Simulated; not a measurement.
All-electron atom: the plutonium ion Pu4+ in [Xe] 4f14 5d10 5f4 6s1.5 6p6 6d0.5 (fractional occupations, a model configuration). All-electron calculation, scalar-relativistic Kohn-Sham, r2SCAN, spin-polarised, spherical densities, finite nucleus; open shells are filled with parallel spins first (spin-orbit coupling, left out, can overturn this in heavy ions); meta-GGA in the generalised Kohn-Sham scheme; Fermi nuclear charge, rms radius 5.8948 fm. Program: a radial shooting solver on a logarithmic mesh with Libxc functionals.

X-ray form factor f0, the Fourier transform of the density (f0(0) = 90):

sin(theta)/lambda (1/angstrom),f0 (electrons)
0.05,89.128
0.1,86.677
0.15,83.075
0.2,78.845
0.25,74.455
0.3,70.221
0.4,62.750
0.5,56.593
0.6,51.375
0.8,42.861
1,36.360
1.25,30.145
1.5,25.187
2,18.203

Time and hardware: the calculation behind this took 0.44 s of wall time on one thread (processor not recorded).
